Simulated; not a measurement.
The curium ion Cm2+, 94 electrons, occupied as [Rn] 5f6 6d2 (not the ground configuration). All-electron calculation, Dirac Kohn-Sham, LDA (Slater exchange, Perdew-Wang correlation), spin-unpolarised, spherical densities, finite nucleus; open shells fill j = l - 1/2 first; Fermi nuclear charge, rms radius 5.8153 fm. Program: a radial shooting solver on a logarithmic mesh with Libxc functionals.

Spin-orbit splittings of the eigenvalues, e(l+1/2) - e(l-1/2), with zeta = 2 splitting/(2l+1) and mean radii in bohr:

shell  occ.  splitting (eV)  zeta (eV)  <r> j=l-1/2  <r> j=l+1/2
2p        6            4734       3156      0.04256      0.05334
3p        6            1103      735.2       0.1293       0.1486
3d       10           218.4      87.36       0.1278       0.1334
4p        6           294.0      196.0       0.2962       0.3340
4d       10           53.29      21.32       0.3288       0.3399
4f       14           14.39      4.112       0.3250       0.3304
5p        6           73.78      49.19       0.6344       0.7142
5d       10           11.06      4.422       0.7877       0.8152
5f        6           1.483     0.4238        1.167        1.199
6p        6           12.53      8.356        1.478        1.715
6d        2          0.9212     0.3685        2.442        2.554

The calculation behind this took 0.19 s on one thread (processor not recorded).
